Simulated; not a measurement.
```yaml
crystal:
  periodic: [false, false, false]
  atoms:
    - {symbol: C, position_ang: [0.393461, -1.280940, 1.180045]}
    - {symbol: B, position_ang: [0.614912, 0.143496, 0.496775]}
    - {symbol: C, position_ang: [0.751008, 0.143670, -1.116902]}
    - {symbol: O, position_ang: [0.433726, 1.498569, -1.585626]}
    - {symbol: C, position_ang: [-0.606269, 0.648645, -1.279687]}
    - {symbol: N, position_ang: [-0.950855, 0.814737, 0.149451]}
    - {symbol: H, position_ang: [-0.012539, -1.201040, 2.194160]}
    - {symbol: H, position_ang: [1.353477, -1.798909, 1.273807]}
    - {symbol: H, position_ang: [-0.264276, -1.950179, 0.609736]}
    - {symbol: H, position_ang: [1.268826, 0.951202, 1.112126]}
    - {symbol: H, position_ang: [1.252550, -0.470468, -1.855288]}
    - {symbol: H, position_ang: [-1.391816, 0.487652, -2.011597]}
    - {symbol: H, position_ang: [-1.154931, 1.777104, 0.399917]}
    - {symbol: H, position_ang: [-1.700174, 0.207161, 0.461682]}
basis:
  gaussian: {orbitals: "6-31G*", fitting: {mean_field: def2-universal-jkfit}}
hamiltonian: {xc: {name: RPBE}, dispersion: d3bjatm}
charge: 1
output: {forces: true}
```

```sh
$ dft run in.yaml --threads 4 --pin off --events-out ev --progress --plain --max-ram 10444MiB
```

It prints (some lines left out):

```
Error: YAML parse error: error: line 21 column 1: unknown field `charge`, expected one of crystal, accuracy, basis, kpoints, hamiltonian, magnetization, projection, total_charge, correlation, batch, efield, external_charges, scf, relax, neb, saddle, md, ramp, phonons, dielectric, real_time, elastic, magnetic_configurations, gw, evaluate, workflow, output, checkpoint, execution
19 |   gaussian: {orbitals: "6-31G*", fitting: {mean_field: def2-unive…
20 | hamiltonian: {xc: {name: RPBE}, dispersion: d3bjatm}
21 | charge: 1
22 | output: {forces: true}
```

Question: Something in this input is off. What?

Answer: The input holds a key that doesn't belong there. The input was rejected before any iteration.
